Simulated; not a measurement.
`N#[C][In]([F])[Cl]` + `C=[CH][SnH2][CH3]` → `C=[CH][In]([F])[Cl]` + `[CH3][SnH2][C]#N` at 700 K and 1 bar (redistribution).

Calculated with an electronic-structure code (gas phase, PBE0-D4/def2-TZVP geometries, no zero-point term in ΔE). CCSD(T)/CBS adds triple-zeta CCSD(T) − MP2 to the extrapolated MP2 energy (def2 sets, frozen cores). Elements past krypton have def2 core potentials. For In, Sn outer-core shells are correlated without core-valence functions, which leaves a few kJ/mol of doubt a bond. Each species was taken in one conformer, which may not be the lowest.

```json
{"species": "`N#[C][In]([F])[Cl]`", "CCSD(T)/CBS energy (Eh)": "-842.19796", "H − E (kJ/mol)": "85.7", "S (J/(mol·K))": "442.3"}
{"species": "`C=[CH][SnH2][CH3]`", "CCSD(T)/CBS energy (Eh)": "-332.95755", "H − E (kJ/mol)": "322.9", "S (J/(mol·K))": "483.2"}
{"species": "`C=[CH][In]([F])[Cl]`", "CCSD(T)/CBS energy (Eh)": "-827.35046", "H − E (kJ/mol)": "187.3", "S (J/(mol·K))": "475.9"}
{"species": "`[CH3][SnH2][C]#N`", "CCSD(T)/CBS energy (Eh)": "-347.81716", "H − E (kJ/mol)": "222.5", "S (J/(mol·K))": "450.8"}
```

H − E and S are ideal-gas, rigid-rotor, harmonic terms from PBE0-D4/def2-TZVP, for one conformer and one mirror image of each species. 1 Eh = 2625.50 kJ/mol, R = 8.31446 J/(mol·K).

By hand: ΔE, ΔH, ΔS and ΔG.

ΔE = (-827.35046) + (-347.81716) − (-842.19796) − (-332.95755) = -0.01211 Eh = -31.8 kJ/mol. Δ(H − E) = 187.3 + 222.5 − 85.7 − 322.9 = 1.2, so ΔH = -30.6 kJ/mol. ΔS = 475.9 + 450.8 − 442.3 − 483.2 = 1.2 J/(mol·K). ΔG = -30.6 − 700 × (1.2)/1000 = -31.4 kJ/mol.

By hand: the equilibrium constant, and the temperature at which ΔG would vanish if ΔH and ΔS stayed fixed.

log₁₀ K = −ΔG/(RT ln 10) = 2.3. ΔH and −TΔS have one sign here, so there is no such temperature. One of them is within its doubt of zero, so this could turn.

The number of gas molecules stays the same, so ΔS is small and ΔH decides. A doubt of 5 kJ/mol in ΔE shifts log₁₀ K by 0.4 here. Other conformers and mirror images would add mixing entropy, several J/(mol·K) or more a flexible species. Modes under 60 cm⁻¹, often nearly free rotors, make the harmonic entropy too high. These are equilibria of isolated gas molecules and say nothing of rates. Largest T1 diagnostic: 0.016 (customary marks: 0.02 for closed shells, 0.045 for open ones).

Wall times of runs on species here (5 to 12 atoms): PBE0-D4/def2-TZVP relaxation (4 runs), 16 to 33 s each; PBE0-D4/def2-TZVP vibrational analysis (4 runs), 1.9 to 3.9 min each. They ran on 2 to 4 threads of Intel Xeon Platinum 8581C (where recorded). Some hosts were shared, and the program was a development build.
